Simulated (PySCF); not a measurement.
Isomers of C5H12Si side by side.

PySCF, CAM-B3LYP/def2-SVPD, density fitting, gas phase; each molecule at its own PBE0-D3(BJ)/def2-SVP geometry, one conformer. Singlet excitations by full TDDFT with frozen cores, triplets by Tamm–Dancoff TDDFT and ionisation energies by ΔSCF, from the lowest of the holes tried. 

Torsions of the conformers computed, which needn't be the lowest (atom-mapped SMILES):
- `[CH3:1][CH:2]([CH3:3])[SiH:4]1[CH2:5][CH2:6]1`: C1–C2–Si4–C5 88°
- `[CH3:1][CH2:2][CH2:3][C@@H:4]1[CH2:5][SiH2:6]1`: C1–C2–C3–C4 179°, C2–C3–C4–C5 -74°
- `[CH2:1]=[CH:2][SiH2:3][CH2:4][CH2:5][CH3:6]`: C1–C2–Si3–C4 123°, C2–Si3–C4–C5 179°, Si3–C4–C5–C6 180°
- `[CH2:1]=[CH:2][CH2:3][CH2:4][CH2:5][SiH3:6]`: C1–C2–C3–C4 121°, C2–C3–C4–C5 179°, C3–C4–C5–Si6 178°
- `[CH3:1]/[CH:2]=[C:3](/[CH3:4])[CH2:5][SiH3:6]`: C2–C3–C5–Si6 88°
- `[CH2:1]=[CH:2][CH2:3][SiH2:4][CH2:5][CH3:6]`: C1–C2–C3–Si4 105°, C2–C3–Si4–C5 -59°, C3–Si4–C5–C6 -59°
- `[CH3:1][CH2:2][CH:3]1[CH2:4][SiH2:5][CH2:6]1`: C1–C2–C3–C4 179°

The conformers of `[SiH3]C1CCCC1` aren't listed.

Reference: `CC(C)[SiH]1CC1`, with HOMO energy -7.92 eV, LUMO energy 1.36 eV, lowest singlet excitation 6.48 eV, lowest triplet excitation 5.41 eV, mean polarisability 88.0 au and vertical ionisation energy 8.67 eV.

Changes against it:

| molecule | Δ electronic energy (kcal/mol) | Δ HOMO energy (eV) | Δ LUMO energy (eV) | Δ lowest singlet excitation (eV) | Δ lowest triplet excitation (eV) | Δ mean polarisability (au) | Δ vertical ionisation energy (eV) |
| --- | --- | --- | --- | --- | --- | --- | --- |
| C=CCCC[SiH3] | -4.4 | -0.84 | -0.18 | +0.82 | -1.05 | +4.0 | +0.92 |
| C[C@H]1C[Si@@H](C)C1 | -20.3 | -1.01 | -0.03 | +1.02 | +1.77 | -2.1 | +0.90 |
| C[C@H]1C[Si@H](C)C1 | -19.3 | -0.90 | -0.02 | +0.85 | +1.60 | -2.9 | +0.83 |
| C/C=C(/C)C[SiH3] | -9.8 | +0.12 | -0.23 | -0.28 | -1.29 | +3.2 | -0.21 |
| C[C@H]1C[C@@H]([SiH3])C1 | -3.8 | -1.28 | -0.09 | +1.08 | +1.88 | -1.1 | +1.17 |
| C=CC[SiH2]CC | -10.9 | -0.47 | -0.22 | +0.25 | -1.21 | +1.4 | +0.47 |
| [SiH3]C1CCCC1 | -20.7 | -1.73 | -0.15 | +1.42 | +2.16 | -2.4 | +1.64 |
| CCC1C[SiH2]C1 | -11.6 | -1.18 | -0.09 | +0.69 | +1.37 | -1.7 | +1.09 |

Rows whose labels were lost:

```
row  Δ electronic energy (kcal/mol)  Δ HOMO energy (eV)  Δ LUMO energy (eV)  Δ lowest singlet excitation (eV)  Δ lowest triplet excitation (eV)  Δ mean polarisability (au)  Δ vertical ionisation energy (eV)
  P                            -3.5               -1.49               -0.11                             +1.28                             +2.03                        -1.7                              +1.41
  Q                            +4.1                0.00               -0.19                             -0.22                             -0.49                        +1.7                              -0.02
  R                            -9.4               -1.14               -0.60                             +0.23                             -1.20                        +2.9                              +1.13
```

Q: Which row belongs to which of `C[C@H]1C[C@H]([SiH3])C1`, `CCC[C@@H]1C[SiH2]1` and `C=C[SiH2]CCC`?

A: P = `C[C@H]1C[C@H]([SiH3])C1`, Q = `CCC[C@@H]1C[SiH2]1` and R = `C=C[SiH2]CCC`. P and Q are told apart most clearly by the lowest triplet excitation (+2.03 against -0.49 eV); P and R are told apart most clearly by the lowest triplet excitation (+2.03 against -1.20 eV); Q and R are told apart most clearly by the electronic energy (+4.1 against -9.4 kcal/mol); P comes close to the labelled row of `C[C@H]1C[C@@H]([SiH3])C1` in every column.

Q: Which row has the smallest HOMO–LUMO gap and which the largest, and does the HOMO or the LUMO shift more there?

A: Smallest, counted from the reference: `C/C=C(/C)C[SiH3]`, -0.35 eV (HOMO +0.12, LUMO -0.23), the larger shift being that of the LUMO. Largest: `[SiH3]C1CCCC1`, +1.58 eV (HOMO -1.73, LUMO -0.15), the larger shift being that of the HOMO.

Q: Fit a straight line for the change of the lowest singlet excitation against that of the vertical ionisation energy over the labelled rows, and test it on P, Q and R.

A: Over the 8 labelled rows the slope is 0.932 eV/eV, the intercept -0.06 eV, r = 0.96 and the standard error 0.17 eV. P: predicted +1.25, computed +1.28 eV; Q: predicted -0.08, computed -0.22 eV; R: predicted +0.99, computed +0.23 eV. The mean miss is 0.31 eV, against 0.67 eV for guessing the labelled rows' mean: the line carries over to these rows.

Time and hardware: 12 timed runs behind this (TDDFT CAM-B3LYP/def2-SVPD; inputs of 18 atoms) took 89 s to 7.1 min of wall time each (median 3.1 min), on one thread of various Arm Neoverse and Intel Xeon processors (where recorded). Some hosts were shared with other jobs, which can slow a run.
